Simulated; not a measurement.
Reactions of C2H3F3 (`FCC(F)F`).

Program: an electronic-structure code. Geometries: PBE0-D4/def2-TZVP. ΔE: electronic, gas phase. CCSD(T)/CBS is the MP2 limit (def2-TZVPP, def2-QZVPP) plus CCSD(T) − MP2 in def2-TZVPP, frozen cores. This one scheme is used for every species. DFT in def2-TZVPP. Open shells (•) are unrestricted, without spin–orbit coupling. Each species was taken in one conformer, which may not be the lowest.

```json
{"reaction": "`FCC(F)F` + `[SiH3]CS` → `FCSC[SiH3]` + `FCF`", "CCSD(T)/CBS(def2) (kJ/mol)": "14"}
{"reaction": "`FCC(F)F` + `FBS` → `FBSCF` + `FCF`", "CCSD(T)/CBS(def2) (kJ/mol)": "26"}
{"reaction": "`FCC(F)F` → `F[CH]F`• + `[CH2]F`•", "CCSD(T)/CBS(def2) (kJ/mol)": "?"}
{"reaction": "`FCC(F)F` → `F[C]F` + `CF`", "CCSD(T)/CBS(def2) (kJ/mol)": "253"}
```

**Question.** Fill in the missing values. (Best estimate.)

**Answer.** Computed: `FCC(F)F` → `F[CH]F`• + `[CH2]F`•: +417.8 kJ/mol.

Largest T1 diagnostic: 0.017, for `F[C]F`.

Wall-clock times of runs on species here: MP2/def2-QZVPP single point (5 runs), 11 to 30 s each. They ran on 2 to 4 threads of Arm Neoverse V1 (where recorded). Some shared hosts; development build.
